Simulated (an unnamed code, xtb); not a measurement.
**Relative energy of two structures of AlF2HNSi**

Structure a is `[F][Al][NH][Si]F`, a doublet and structure b is a doublet given by its coordinates. Both are isolated molecules in the gas phase, relaxed with B3LYP-D3(BJ)/def2-SVP; the shapes shown needn't be the lowest conformers.

a (Å):

```xyz
6

Al   -1.8491   -2.1604    2.2791
F    -1.9577   -3.3831    1.1447
F     1.8961   -0.7257    4.0217
N    -0.1773   -1.7376    2.8554
Si    0.2586   -0.5265    4.0198
H     0.5964   -2.2766    2.4466
```

b (Å):

```csv
atom,x (Å),y (Å),z (Å)
Al,-1.8400,-0.5630,1.0277
F,-2.2580,0.4436,2.2812
F,-0.6613,-1.6910,1.3398
N,-2.9538,-0.7629,-0.4082
Si,-2.1298,0.3110,-1.4457
H,-3.7941,-1.3239,-0.5613
```

Close contacts (Å): Al1–F2 1.66, Al1–F3 1.66, Al1–N4 1.83, Al1–Si5 2.64, N4–Si5 1.71, N4–H6 1.02.

**Question.** Estimate which is lower in electronic energy at CCSD(T)/def2-SVP + ΔMP2/def2-TZVPP, and by roughly how much.

**Answer.** The CCSD(T)/def2-SVP + ΔMP2/def2-TZVPP calculation puts structure b lower, by 47.6 kJ/mol.

The same difference at several levels:

```csv
level,geometry,E(b) − E(a) (kJ/mol),departure from the last row (kJ/mol),"job, with rough time for the two"
B3LYP-D3(BJ)/def2-SVP,B3LYP-D3(BJ)/def2-SVP,−50.7,−3.1,"optimisation, 56 s"
HF/def2-SVP,B3LYP-D3(BJ)/def2-SVP,−39.6,+7.9,part of the CCSD(T) run
MP2/def2-SVP,B3LYP-D3(BJ)/def2-SVP,−56.4,−8.8,part of the CCSD(T) run
CCSD(T)/def2-SVP,B3LYP-D3(BJ)/def2-SVP,−61.4,−13.9,single point
CCSD(T)/def2-SVP + ΔMP2/def2-TZVPP,B3LYP-D3(BJ)/def2-SVP,−47.6,,"single point, 39 s"
```

None of the levels shown reverses the order. The largest departure from CCSD(T)/def2-SVP + ΔMP2/def2-TZVPP is that of CCSD(T)/def2-SVP, 13.9 kJ/mol. Levels run at GFN2-xTB geometries aren't shown. The last row adds to CCSD(T) the change of the MP2 difference between the two basis sets, here +13.9 kJ/mol, a large step that makes the value less sure.

With harmonic frequencies from B3LYP-D3(BJ)/def2-SVP (ideal gas, rigid rotor, one conformer each, 298.15 K, 1 atm): the zero-point term adds +0.1 kJ/mol; ΔH is −47.9 and ΔG −45.3 kJ/mol.

Open shells are spin-unrestricted. The correlated steps freeze 13 core orbitals. Run with the unnamed code; the last row on 2 threads of Arm Neoverse V1 on a shared host.
